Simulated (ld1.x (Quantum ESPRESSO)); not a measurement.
## Np RRKJ: all-electron and pseudo phase curves

* Element: Np
* Generator: ld1.x (Quantum ESPRESSO) 7.5
* Type: norm-conserving RRKJ (Kleinman–Bylander form)
* Functional: PBE
* Relativity: scalar-relativistic
* Frozen core: [Xe] 4f14 5d10
* Valence charge: 15
* Reference configuration: 5f4 6s2 6p6 6d1.5 7s1.5 7p0
* Partial waves: 6p (bound): rc 2.50 bohr; 6d (bound): rc 2.85 bohr; 5f (bound): rc 1.85 bohr; 6s (bound): rc 2.40 bohr
* Local potential: the s channel
* Core correction: none
* rho0: 0.001

Occupied shells without a wave of their own: 7s. They enter only through the test configuration that unscreens the potential.

The phase is arctan(r·u′/u) with u = r·R(r), unwrapped; energies in Ry, scanned from -6 to 5 Ry. A pole is an energy at which the radial function vanishes at the test radius. The pseudo phase is shifted by a multiple of π to meet the all-electron one at the reference energy, and phase errors are pseudo minus all-electron; the curves can meet again beyond the range given. Levels narrower than the energy grid can be missing from the lists of poles.

Task: For each channel, where are the poles, and over which energies does the pseudopotential scatter like the atom?

Result:

```json
{"channel": "s", "radius (bohr)": "3.12", "reference energy (Ry)": "-3.64", "poles, all-electron": "-3.60, 2.11", "poles, pseudo": "-3.55, 0.78", "unbroken range about the reference energy with phases within 0.05 rad": "not even at the reference energy", "phase error 1 Ry above the reference energy (rad)": "-3.143"}
{"channel": "p", "radius (bohr)": "3.12", "reference energy (Ry)": "-1.73", "poles, all-electron": "-1.55, 3.81", "poles, pseudo": "-1.51, 2.91", "unbroken range about the reference energy with phases within 0.05 rad": "not even at the reference energy", "phase error 1 Ry above the reference energy (rad)": "-0.001"}
{"channel": "d", "radius (bohr)": "3.12", "reference energy (Ry)": "-0.15", "poles, all-electron": "0.76", "poles, pseudo": "0.78", "unbroken range about the reference energy with phases within 0.05 rad": "not even at the reference energy", "phase error 1 Ry above the reference energy (rad)": "+0.004"}
{"channel": "f", "radius (bohr)": "3.12", "reference energy (Ry)": "-0.28", "poles, all-electron": "-0.20, 3.66", "poles, pseudo": "-0.14, 3.50", "unbroken range about the reference energy with phases within 0.05 rad": "not even at the reference energy", "phase error 1 Ry above the reference energy (rad)": "-0.010"}
```

An occupied level of the Bessel-basis test differs from the generator's by 0.03 Ry, so cutoffs and ghosts were not judged. The potential misses its own reference levels by up to 1.6 eV, so it is not fit for use.

Phases in the p channel:

| E (Ry) | all-electron | pseudo |
| --- | --- | --- |
| -6.00 | 1.430 | 1.430 |
| -5.48 | 1.422 | 1.422 |
| -4.96 | 1.413 | 1.413 |
| -4.44 | 1.401 | 1.401 |
| -3.92 | 1.385 | 1.385 |
| -3.40 | 1.363 | 1.364 |
| -2.88 | 1.327 | 1.328 |
| -2.36 | 1.238 | 1.244 |
| -1.84 | -0.543 | -0.064 |
| -1.32 | -1.680 | -1.667 |
| -0.80 | -1.787 | -1.787 |
| -0.28 | -1.883 | -1.895 |
| 0.24 | -2.049 | -2.105 |
| 0.76 | -2.519 | -2.882 |
| 1.28 | -3.766 | -4.162 |
| 1.80 | -4.348 | -4.504 |
| 2.32 | -4.533 | -4.631 |
| 2.84 | -4.622 | -4.704 |
| 3.36 | -4.676 | -4.761 |
| 3.88 | -4.717 | -4.819 |
| 4.40 | -4.753 | -4.900 |
| 4.92 | -4.788 | -5.066 |

Run time: the calculation behind this needed 6.9 s of wall time on one thread (processor not recorded).
